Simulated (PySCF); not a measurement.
**NMR parameters of InMe2(S2COMe)**

InMe2(S2COMe), C4H9InOS2, point group C1.

Geometry (Å), atoms numbered from 1 in this order:
```xyz
17

In    1.4829   -0.0692    0.4035
C     1.6907   -0.1351    2.5451
H     2.4498    0.5874    2.8789
H     1.9927   -1.1401    2.8735
H     0.7258    0.1205    3.0038
C     2.6835   -0.4935   -1.3312
H     2.0744   -0.3343   -2.2316
H     3.0323   -1.5363   -1.3120
H     3.5596    0.1702   -1.3676
S    -0.1121    1.9249   -0.1909
C    -1.2762    0.6979   -0.3905
O    -2.4713    1.1140   -0.7472
C    -3.5229    0.1825   -0.9406
S    -0.9530   -0.9593   -0.1572
H    -4.3980    0.7758   -1.2301
H    -3.2631   -0.5343   -1.7341
H    -3.7234   -0.3718   -0.0114
```

GIAO calculations in PySCF 2.14 on the PBE0-D3(BJ)/def2-SVP structure: isolated species, scalar relativity only through the core potential, equivalent atoms averaged; basis pcSseg-1 (def2-TZVP on In).

Task: Give the isotropic shieldings (ppm) with KT2, PBE0.

Result: 
| atoms | environment | KT2 | PBE0 |
| --- | --- | --- | --- |
| S10/S14 | sulfur bonded to C, In | 272 | 256 |
| O12 | oxygen bonded to 2 C | 67.6 | 67.7 |
| C11 | carbon bonded to O, 2 S | -31.9 | -56.2 |
| C13 | carbon bonded to O, 3 H | 123.7 | 124.3 |
| C2/C6 | carbon bonded to In, 3 H | 185.5 | 189.6 |
| H15/H16/H17 | hydrogen on a carbon bonded to O | 27.22 | 27.30 |
| H3/H4/H5/H7/H8/H9 | hydrogen on a carbon bonded to In | 30.82 | 31.01 |
| HOMO–LUMO gap (eV) | – | 3.74 | 5.53 |

Task: And the chemical shifts, against references computed in the same way?

Result: 
| atoms | nucleus, reference | KT2 | PBE0 |
| --- | --- | --- | --- |
| S10/S14 | 33S, CS2 | 246 | 240 |
| O12 | 17O, H2O | 263.1 | 266.8 |
| C11 | 13C, TMS | 215.1 | 240.6 |
| C13 | 13C, TMS | 59.5 | 60.1 |
| C2/C6 | 13C, TMS | -2.2 | -5.1 |
| H15/H16/H17 | 1H, TMS | 3.96 | 3.97 |
| H3/H4/H5/H7/H8/H9 | 1H, TMS | 0.36 | 0.25 |

Task: Which part of the shielding of S10/S14 depends on the functional?

Result: Diamagnetic: KT2 1063, PBE0 1060 ppm; paramagnetic: KT2 -790, PBE0 -804 ppm. The diamagnetic part, set mainly by inner electrons, hardly moves; the paramagnetic part goes with low-lying magnetically allowed excitations and carries the spread.

In is described by an effective core potential, so it has no shielding of its own here; spin–orbit effects on the atoms bonded to it, which can be large, are absent, and the values of these neighbours are rough. Unscaled 17O shifts of doubly bonded oxygen tend to come out too high, by tens of ppm or more. Experimental scales use liquid or dissolved standards, which lie at an offset from isolated H2O (liquid H2O: subtract about 36 ppm).

Wall time of the runs with 17 atoms in the input: PBE0/pcSseg-1 In:def2-TZVP NMR shielding, 2.3 min; KT2/pcSseg-1 In:def2-TZVP NMR shielding, 2.6 min. They ran on one thread of AMD EPYC. The times give a sense of scale, and aren't a controlled comparison. The hosts were shared with other jobs.
